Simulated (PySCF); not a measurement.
H$_{3}$F$_{2}$GaS (SMILES S.[F][GaH][F]), singlet, at the geometry of the source list.

Here is a job for PySCF.
```python
from pyscf import gto, scf, dft, solvent

mol = gto.M(
    atom='''
Ga    0.21930000   -0.59790000   -0.80100000
H    -0.05470000   -2.07680000   -0.73160000
F     1.74600000   -0.03750000   -0.10290000
F    -0.31900000    0.31540000   -2.18730000
S    -1.07140000    0.72160000    0.98820000
H    -0.44180000    0.06910000    1.96840000
H    -0.07840000    1.60630000    0.86610000
''',
    basis='6-31g',
    verbose=4,
)

mf = dft.RKS(mol)
mf.xc = 'm062x'
mf = mf.PCM()
mf.with_solvent.method = 'IEF-PCM'
mf.with_solvent.eps = 46.826
mf.with_solvent.r_probe = 0.5
mf.kernel()
```

Task: What HOMO energy does PySCF with M062X/6-31G, IEF-PCM(dimethylsulfoxide) give?

Result: -10.34 eV

Task: What is the computed number of basis functions (M062X/6-31G, IEF-PCM(dimethylsulfoxide))?

Result: 64

Task: What nuclear repulsion energy does M062X/6-31G, IEF-PCM(dimethylsulfoxide) give?

Result: 379.7281 Eh
